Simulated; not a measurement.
`C[B](Cl)[GeH3]` + `O[SiH3]` → `CB(Cl)O[SiH3]` + GeH₄ at 500 K and 1 bar (cleavage of the B–Ge bond).

Isolated molecules relaxed with PBE0-D4/def2-TZVP; ΔE leaves out vibrations. CBS: MP2 limit from def2 TZ/QZ plus the TZ coupled-cluster correction, frozen cores. For Ge outer-core shells are correlated without core-valence functions, which leaves a few kJ/mol of doubt a bond. Scalar relativity is left out up to krypton. Each species was taken in one conformer, which may not be the lowest.

| species | CCSD(T)/CBS energy (Eh) | H − E (kJ/mol) | S (J/(mol·K)) |
| --- | --- | --- | --- |
| `C[B](Cl)[GeH3]` | -2602.38061 | 215.8 | 435.6 |
| `O[SiH3]` | -366.69042 | 127.5 | 292.9 |
| `CB(Cl)O[SiH3]` | -890.63314 | 239.3 | 433.4 |
| GeH₄ | -2078.49493 | 99.4 | 244.6 |

H − E and S are ideal-gas, rigid-rotor, harmonic terms from PBE0-D4/def2-TZVP, for one conformer and one mirror image of each species. 1 Eh = 2625.50 kJ/mol, R = 8.31446 J/(mol·K).

Problem. By hand: ΔE, ΔH, ΔS and ΔG.

Solution. ΔE = (-890.63314) + (-2078.49493) − (-2602.38061) − (-366.69042) = -0.05704 Eh = -149.8 kJ/mol. Δ(H − E) = 239.3 + 99.4 − 215.8 − 127.5 = -4.6, so ΔH = -154.4 kJ/mol. ΔS = 433.4 + 244.6 − 435.6 − 292.9 = -50.5 J/(mol·K). ΔG = -154.4 − 500 × (-50.5)/1000 = -129.2 kJ/mol.

Problem. By hand: the equilibrium constant, and the temperature at which ΔG would vanish if ΔH and ΔS stayed fixed.

Solution. log₁₀ K = −ΔG/(RT ln 10) = 13.5. ΔG = 0 at ΔH/ΔS = 3057 K, far beyond where these terms or the molecules hold.

ΔH outweighs TΔS. A doubt of 5 kJ/mol in ΔE shifts log₁₀ K by 0.5 here. Other conformers and mirror images would add mixing entropy, several J/(mol·K) or more a flexible species. Modes under 60 cm⁻¹, often nearly free rotors, make the harmonic entropy too high. These are equilibria of isolated gas molecules and say nothing of rates. Largest T1 diagnostic: 0.012 (customary marks: 0.02 for closed shells, 0.045 for open ones).

Wall times of runs on species here (5 to 11 atoms): PBE0-D4/def2-TZVP relaxation (4 runs), 2.5 s to 1.7 min each; PBE0-D4/def2-TZVP vibrational analysis (4 runs), 17 s to 2.5 min each. They ran on 2 to 4 threads of Arm Neoverse V1 (where recorded). Some hosts were shared, and the program was a development build.
